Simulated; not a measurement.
## Which method gave which barrier?

Saddle point of CH$_{6}$GaNS, singlet (CH₆GaNS ([CH3][NH][GaH][SH]) → CH₅N ([CH3][NH2]) + GaHS ([S][GaH]) (still joined by a long Ga–N bond); bonds formed: N2–H5; bonds broken: S4–H5; bonds weakened to dative contacts: Ga1–N2), PBE0-D4/def2-TZVP structure:

```
10
angstrom
Ga -0.6111 -0.6473 1.4722
N -0.3037 0.4604 -0.1201
C 0.4262 -0.0555 -1.2701
S 0.6884 0.6788 2.5224
H 0.4505 1.0299 0.9940
H -1.4872 -1.9228 1.5415
H -1.0856 1.0336 -0.4191
H 1.3388 -0.5496 -0.9246
H 0.7296 0.7554 -1.9384
H -0.1459 -0.7828 -1.8578
```

Basis: def2-TZVPP, with def2-QZVPP for the basis limit; cores frozen in the correlated methods. Filled d shells of the heavier atoms are correlated. The def2 sets are not built for correlating such inner shells, so the correlated values are less sure here. Extrapolation: Hartree–Fock as exp(−7.88 √X), correlation as X^−2.97. Four methods, as single points on the PBE0-D4 structures, gave these electronic barriers from the start structure: 91.6, 107.4, 121.5, 170.5 kJ/mol.

**Question.** The methods were, in alphabetical order, CCSD(T), HF, PBE-D4, PBE0-D4. Which gave which? (Judge from chemistry; the calculation decides.)

**Answer.** The calculation gives: PBE-D4 91.6; PBE0-D4 107.4; CCSD(T) 121.5; HF 170.5 kJ/mol. For comparison, CCSD(T) at an estimated basis limit (MP2 extrapolated from triple and quadruple zeta, plus CCSD(T) − MP2 in triple zeta) gives 121.3 kJ/mol.

No T1 diagnostic of these runs exceeds 0.016.

Labels in which every atom is bracketed show which atoms are joined, not bond orders.

For scale, one of the runs: CCSD(T)/def2-TZVPP, 236 basis functions, launched by `dft run in.yaml --threads 4 --pin off --events-out ev --progress --plain --max-ram 9574MiB`. The run took 2.5 min on 4 CPU threads of an Arm Neoverse V1 (shared host), with 4.2 GiB of host memory at its peak.
